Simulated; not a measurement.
CH$_{7}$NOSi$_{2}$, SMILES `C=N[SiH2][SiH2]O`, relaxed with RKS PBE0-D4/def2-TZVP from a PBE-D4/def2-SVP geometry. The force threshold is 0.005 eV/Å; the program also tests the step.

Charge 0, multiplicity 1.

Start:

```xyz
12

C     0.015    1.893   -1.268
N    -0.312    0.720   -0.893
Si    0.796   -0.640   -0.522
Si   -0.242   -1.194    1.527
O    -1.779   -0.571    1.236
H     1.065    2.221   -1.479
H    -0.766    2.675   -1.409
H     2.256   -0.240   -0.552
H     0.550   -1.679   -1.583
H    -0.309   -2.671    1.804
H     0.454   -0.536    2.694
H    -1.726    0.022    0.446
```

Problem. By how much does the energy fall, and how many steps does the optimiser take? (Estimate.)

Solution. The calculation gave: 0.10 eV, in 22 steps, 2 of them rejected.

Problem. Which bonds change most? (An estimate is asked.)

Solution. The program gave: N2–Si3 from 1.793 to 1.756 Å; Si4–O5 from 1.684 to 1.652 Å; O5–H12 from 0.989 to 0.963 Å; C1–H6 from 1.120 to 1.101 Å.

Problem. Give the relaxed structure. (An estimate is asked.)

Solution. Computed: 
```xyz
12

C     0.100    1.909   -1.286
N    -0.300    0.750   -1.005
Si    0.729   -0.606   -0.573
Si   -0.234   -1.171    1.493
O    -1.819   -0.732    1.335
H     1.161    2.198   -1.343
H    -0.620    2.707   -1.498
H     2.180   -0.243   -0.553
H     0.510   -1.656   -1.604
H    -0.166   -2.620    1.818
H     0.431   -0.425    2.600
H    -1.972   -0.110    0.615
```

Wall times of runs on this molecule (12 atoms): PBE0-D4/def2-SVP single point, 1.1 s; PBE0-D4/def2-TZVP relaxation, 84 s; PBE0-D4/def2-TZVP vibrational analysis, 3 min. They ran on 4 threads of Arm Neoverse V1. The hosts were shared, so the times are rough. The program was a development build.
